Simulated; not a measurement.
Values are calculated unless marked as measured or tabulated.
Species: the iridium ion Ir3+. Configuration: [Kr] 4d10 4f14 5s1.5 5p6 5d6 6p0.5 (fractional occupations, a model configuration).

Level of theory: scalar-relativistic Kohn-Sham, r2SCAN, spin-unpolarised, spherical densities, finite nucleus; meta-GGA in the generalised Kohn-Sham scheme; Fermi nuclear charge, rms radius 5.4032 fm (a radial shooting solver on a logarithmic mesh with Libxc functionals).

Energy parts (hartree):
part                       energy
total                 -17821.9140
kinetic                19806.3542
electron-nucleus      -44119.4586
Hartree                 6836.5121
exchange-correlation    -345.3217

Orbitals (lengths in bohr, moments of r in powers of bohr; <r^-3> diverges for s and p1/2; r(90%) holds 90 % of the orbital's charge):
| orbital | occ. | eigenvalue (hartree) | <r^-3> | r(90%) |
|---|---|---|---|---|
| 1s | 2 | -2801.634 | - | 0.0318 |
| 2s | 2 | -492.2463 | - | 0.114 |
| 2p | 6 | -427.7784 | 23050 | 0.108 |
| 3s | 2 | -116.5668 | - | 0.279 |
| 3p | 6 | -97.62895 | 5234 | 0.286 |
| 3d | 10 | -76.72951 | 657.1 | 0.269 |
| 4s | 2 | -26.16586 | - | 0.607 |
| 4p | 6 | -19.92738 | 1236 | 0.653 |
| 4d | 10 | -12.22085 | 135.0 | 0.714 |
| 4f | 14 | -3.66804 | 25.04 | 0.863 |
| 5s | 1.5 | -4.99082 | - | 1.39 |
| 5p | 6 | -3.35718 | 202.2 | 1.62 |
| 5d | 6 | -1.46361 | 13.63 | 2.26 |
| 6p | 0.5 | -0.84891 | 27.88 | 4.13 |

The highest occupied level is 6p at -23.100 eV. The electron density at the nucleus is 1.947e+06 e/bohr^3 (large components only). Summed over all electrons, <r^2> = 40.33 bohr^2, which gives a Langevin (diamagnetic) susceptibility term of -31.9 x 10^-6 cm^3/mol.

Time and hardware: the run behind this took 0.13 s of wall time on one thread (processor not recorded).
